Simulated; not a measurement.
Input:
A basis named .json is the Basis Set Exchange file of that set.

Input:
```yaml
crystal:
  periodic: [false, false, false]
  atoms:
    - {symbol: K, position_ang: [-0.00000000, -0.00000000, -0.65261744]}
    - {symbol: O, position_ang: [0.00000000, 0.00000000, 1.54996642]}
basis:
  gaussian:
    orbitals: def2-TZVPPD.json
    fitting: {mean_field: def2-universal-jkfit, correlation: def2-TZVPPD-RIFIT.json}
total_charge: -1
magnetization: {spin_polarized: true, initial_magnetization: 2}
correlation: {method: mp2, electrons: outside_noble_gas}
```

**Question.** What final total energy does it print?

**Answer.** -674.21955 Eh (RI-MP2/def2-TZVPPD). The basis has 76 functions.

This state (charge -1, triplet) is run at the relaxed geometry of the species with charge 0 and multiplicity 2.
